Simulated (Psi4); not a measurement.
Cl₂La, quartet, geometry from GFN2-xTB of the parent state (such geometries of metal compounds can be far from the true shape) (an excited spin state: La(II) has a single valence electron, so the ground state is expected to be a doublet) (core potentials on La).

Input for Psi4:
```
memory 2 GB

molecule {
0 4
  La    0.36485616   -0.02410135    0.43097571
  Cl    0.88248530    0.35302679   -1.96996053
  Cl   -2.10582653   -0.27221638    0.52492433
}

set basis def2-svp
set reference uks

energy('m06-2x')
print_variables()
```

Task: What does this run give for the dipole moment, total energy, number of basis functions, <S^2>?

Result: 
```
Property                          Value
-------------------------  ------------
dipole moment                    0.22 D
total energy               -951.4978 Eh
number of basis functions            68
<S^2>                             3.763
```

These values belong to the state on which the SCF converged, which isn't shown to be the lowest.

Task: Roughly what does it cost on one core?

Result: roughly 22 core-seconds.
